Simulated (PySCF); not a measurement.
One entry of a table of gas-phase calculations, keyed by method. Lists by class give the value and the number of equivalent atoms.

```json
{
 "name": "InH2F",
 "formula": "FH2In",
 "smiles": "[H][In]([H])[F]",
 "charge": 0,
 "multiplicity": 1,
 "geometry_level": "PBE0-D3(BJ)/def2-SVP",
 "atoms_angstrom": [
  ["In", 0.064, 0.171, -0.002],
  ["H", 1.778, 0.177, 0.008],
  ["H", -1.206, 1.322, -0.025],
  ["F", -0.636, -1.671, 0.018]
 ],
 "electronic_structure_code": "PySCF",
 "results": {
  "PBE0-D3(BJ)/def2-SVP geometry optimisation, gas phase, def2 core potentials past Kr": {
   "point_group": "C2v",
   "rotational_constants_GHz": [98.172, 7.79, 7.217]
  },
  "B3LYP/def2-SVPD ground state, ΔSCF and vertical TDDFT (core frozen in the response)": {
   "dipole_D": 3.21,
   "homo_eV": -8.6,
   "lumo_eV": -2.23,
   "S1_eV": 5.26,
   "strongest_line_of_10_singlets_eV": 7.92,
   "T1_tda_eV": 4.93,
   "polarisability_au": 36.8,
   "vertical_ip_eV": 11.17,
   "vertical_ea_eV": 0.27,
   "singlets_eV_and_f": [
    [5.26, 0.0],
    [6.42, 0.034],
    [6.59, 0.0],
    [6.62, 0.003],
    [6.8, 0.073],
    [7.39, 0.016],
    [7.57, 0.12],
    [7.92, 0.2],
    [8.12, 0.173],
    [8.28, 0.068]
   ],
   "triplets_tda_eV": [4.93, 5.46, 6.04, 6.12]
  },
  "KT2/pcSseg-1 (def2-TZVP on In) ground state and GIAO shieldings": {
   "shift_vs_computed_TMS_H_by_class_ppm": [
    [6.39, 2]
   ],
   "shielding_other_nuclei_by_class_ppm": [
    ["F", 226.2, 1]
   ]
  }
 }
}
```

A dipole of 3.21 D is allowed in C2v, and pure rotational transitions are dipole-allowed. No computed singlet falls in the visible range (750 to 380 nm, 1.65 to 3.26 eV); S1 lies 2.00 eV above its blue end. From the two ΔSCF values, the fundamental gap I − A is 10.90 eV and the Mulliken electronegativity (I + A)/2 is 5.72 eV. In atomic units the dipole is 1.26 e·bohr (1 au = 2.5417 D). The vertical singlet–triplet gap S1 − T1 is 0.33 eV (TDDFT singlet less Tamm–Dancoff triplet; S1: HOMO→LUMO, weight 1.00; T1: HOMO→LUMO, weight 0.99).

Atoms past krypton carry effective core potentials; spin–orbit coupling is left out. Atoms bound to In lack the heavy atom's spin–orbit term in their shielding, so their NMR values are less reliable.

For the NMR shielding job (KT2/pcSseg-1 (def2-TZVP on In)), the run took 3.3 s wall on one thread of an Arm Neoverse V1, no GPU, on a shared host.
